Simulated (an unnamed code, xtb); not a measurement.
C5H7BO: which of two structures lies lower

Structure a is a singlet given by its coordinates and structure b is `BC1=CC=C(O)C1`, a singlet. Both are isolated molecules in the gas phase, relaxed with B3LYP-D3(BJ)/def2-SVP; the shapes shown needn't be the lowest conformers.

a (Å):

```xyz
14

C    -0.8328   -0.7305   -1.3992
C    -1.4662   -1.0934   -0.1648
C    -1.2201   -0.1296    0.8054
C    -0.4105    0.8731    0.2136
C    -0.1475    0.5500   -1.1474
B    -1.6520    0.6176   -2.0146
O     0.0322    1.9933    0.7875
H    -2.6051    1.0167   -1.4000
H    -1.5406    0.8169   -3.2003
H    -0.5433   -1.4360   -2.1780
H    -2.1131   -1.9629   -0.0362
H    -1.6622   -0.0814    1.8015
H    -0.3200    2.0646    1.6857
H     0.6747    0.9656   -1.7274
```

Close contacts (Å): C1–C2 1.43, C1–C5 1.47, C1–B6 1.69, C2–C3 1.39, C3–C4 1.42, C4–C5 1.42, C4–O7 1.33, C5–B6 1.74, C1–H10 1.09, C2–H11 1.09, C3–H12 1.09, C5–H14 1.09, B6–H8 1.20, B6–H9 1.21, O7–H13 0.97.

b (Å):

```yaml
atoms:
  - { symbol: C, position_ang: [-1.0463, 0.1675, -1.4715] }
  - { symbol: C, position_ang: [-0.0664, -0.6707, -0.9731] }
  - { symbol: C, position_ang: [0.0580, -0.5818, 0.4584] }
  - { symbol: C, position_ang: [-0.8616, 0.3336, 0.8933] }
  - { symbol: C, position_ang: [-1.6350, 0.8855, -0.2686] }
  - { symbol: B, position_ang: [-1.4319, 0.3181, -2.9237] }
  - { symbol: O, position_ang: [-1.0522, 0.6925, 2.1691] }
  - { symbol: H, position_ang: [-2.3070, 1.0807, -3.2692] }
  - { symbol: H, position_ang: [-0.8564, -0.3358, -3.7634] }
  - { symbol: H, position_ang: [0.5449, -1.3270, -1.5972] }
  - { symbol: H, position_ang: [0.7511, -1.1348, 1.0907] }
  - { symbol: H, position_ang: [-1.7557, 1.3533, 2.2248] }
  - { symbol: H, position_ang: [-1.5195, 1.9830, -0.3429] }
  - { symbol: H, position_ang: [-2.7183, 0.6912, -0.1586] }
```

Question: Estimate which is lower in electronic energy at CCSD(T)/def2-SVP + ΔMP2/def2-TZVPP, and by roughly how much.

Answer: Too close to call at this level: CCSD(T)/def2-SVP + ΔMP2/def2-TZVPP gives E(b) − E(a) = −1.46 kcal/mol.

Level by level:

```json
{"level": "GFN2-xTB", "geometry": "GFN2-xTB", "E(b) − E(a) (kcal/mol)": "−0.64", "departure from the last row (kcal/mol)": "+0.81", "job, with rough time for the two": "optimisation"}
{"level": "HF/STO-3G", "geometry": "GFN2-xTB", "E(b) − E(a) (kcal/mol)": "−11.99", "departure from the last row (kcal/mol)": "−10.54", "job, with rough time for the two": "single point, 0.54 s"}
{"level": "r2SCAN-D4/def2-SVP", "geometry": "GFN2-xTB", "E(b) − E(a) (kcal/mol)": "+0.27", "departure from the last row (kcal/mol)": "+1.73", "job, with rough time for the two": "single point, 4 s"}
{"level": "B3LYP-D3(BJ)/def2-SVP", "geometry": "B3LYP-D3(BJ)/def2-SVP", "E(b) − E(a) (kcal/mol)": "−4.32", "departure from the last row (kcal/mol)": "−2.86", "job, with rough time for the two": "optimisation, 60 s"}
{"level": "HF/def2-SVP", "geometry": "B3LYP-D3(BJ)/def2-SVP", "E(b) − E(a) (kcal/mol)": "−11.60", "departure from the last row (kcal/mol)": "−10.14", "job, with rough time for the two": "part of the CCSD(T) run"}
{"level": "MP2/def2-SVP", "geometry": "B3LYP-D3(BJ)/def2-SVP", "E(b) − E(a) (kcal/mol)": "+1.92", "departure from the last row (kcal/mol)": "+3.38", "job, with rough time for the two": "part of the CCSD(T) run"}
{"level": "CCSD(T)/def2-SVP", "geometry": "B3LYP-D3(BJ)/def2-SVP", "E(b) − E(a) (kcal/mol)": "−1.91", "departure from the last row (kcal/mol)": "−0.45", "job, with rough time for the two": "single point"}
{"level": "CCSD(T)/def2-SVP + ΔMP2/def2-TZVPP", "geometry": "B3LYP-D3(BJ)/def2-SVP", "E(b) − E(a) (kcal/mol)": "−1.46", "departure from the last row (kcal/mol)": "", "job, with rough time for the two": "single point, 54 s"}
```

MP2/def2-SVP puts the two in the other order. r2SCAN-D4/def2-SVP finds them nearly level. The largest departure from CCSD(T)/def2-SVP + ΔMP2/def2-TZVPP is that of HF/STO-3G, 10.54 kcal/mol. The last row adds to CCSD(T) the change of the MP2 difference between the two basis sets, here +0.45 kcal/mol.

With thermal terms from frequencies at re-optimised GFN2-xTB minima (ideal gas, soft modes damped towards free rotors, one conformer each, 298.15 K, 1 atm): on the last row, ΔE + ΔZPE = −1.99, ΔH = −1.59, ΔG = −2.52 kcal/mol.

The correlated steps freeze 7 core orbitals. Run with the unnamed code, xtb 6.7.1; the last row on 2 threads of Intel(R) Xeon(R) 6975P-C (Granite Rapids) on a shared host.
